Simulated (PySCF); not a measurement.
CH8FNSi2. Atoms are numbered in the order given.

```xyz
13

Si    -1.6149    -0.1364     0.3191
F     -2.8326    -0.2750    -0.7562
C      0.0104    -0.0694    -0.5797
Si     1.5021     0.3555     0.4843
N      2.9426    -0.1452    -0.3383
H     -1.8573     1.1122     1.0974
H     -1.6764    -1.3237     1.2176
H      0.1967    -1.0501    -1.0502
H     -0.0708     0.6775    -1.3891
H      1.4715    -0.3916     1.7800
H      1.4081     1.8178     0.8174
H      3.1373     0.2225    -1.2637
H      3.8026    -0.2247     0.1939
```

Coordinates come from a PBE0-D3(BJ)/def2-SVP optimisation. The structure was generated by enumeration, and PubChem lists no compound with its InChIKey, so it may never have been made. The values are those of a single conformer.

These are PySCF with HF/def2-TZVP values and carry that method's errors.

ESP charges are fitted to the potential on shells at 1.4 to 2.0 van der Waals radii. Atomic charges (e):

```csv
atom,Mulliken,ESP fit,Löwdin,meta-Löwdin,IAO
Si1,0.70,0.63,0.28,1.12,1.29
F2,-0.44,[?],-0.09,-0.57,-0.60
C3,-0.56,-0.53,-0.50,-0.75,-0.91
Si4,0.55,[?],0.23,0.93,1.11
N5,-0.74,-1.09,-0.30,-0.77,-0.90
H6,-0.07,-0.12,-0.06,-0.16,-0.20
H7,-0.06,-0.12,-0.06,-0.16,-0.20
H8,0.14,0.17,0.15,0.12,0.15
H9,0.13,0.16,0.15,0.12,0.15
H10,-0.07,[?],-0.05,-0.16,-0.20
H11,-0.08,[?],-0.06,-0.18,-0.22
H12,0.25,[?],0.15,0.23,0.26
H13,0.25,[?],0.16,0.23,0.27
```

Task: What belongs in the gaps? (Estimate from the structure and the level; the computed values follow.)

Result: 
- F2, ESP fit: -0.33
- Si4, ESP fit: 0.77
- H10, ESP fit: -0.15
- H11, ESP fit: -0.19
- H12, ESP fit: 0.39
- H13, ESP fit: 0.40

Task: Give the Mayer and Wiberg (Löwdin basis) orders of the bonds. (The exact figures need the calculation; the answer reports its results.)

Result: 
| bond | Mayer | Wiberg |
|---|---|---|
| Si1–F2 | 0.92 | 1.59 |
| Si1–C3 | 0.99 | 1.19 |
| C3–Si4 | 0.94 | 1.14 |
| Si4–N5 | 1.06 | 1.49 |
| Si1–H6 | 0.98 | 0.94 |
| Si1–H7 | 0.97 | 0.94 |
| C3–H8 | 0.93 | 0.84 |
| C3–H9 | 0.93 | 0.84 |
| Si4–H10 | 0.98 | 0.93 |
| Si4–H11 | 0.97 | 0.93 |
| N5–H12 | 0.92 | 0.96 |
| N5–H13 | 0.92 | 0.96 |
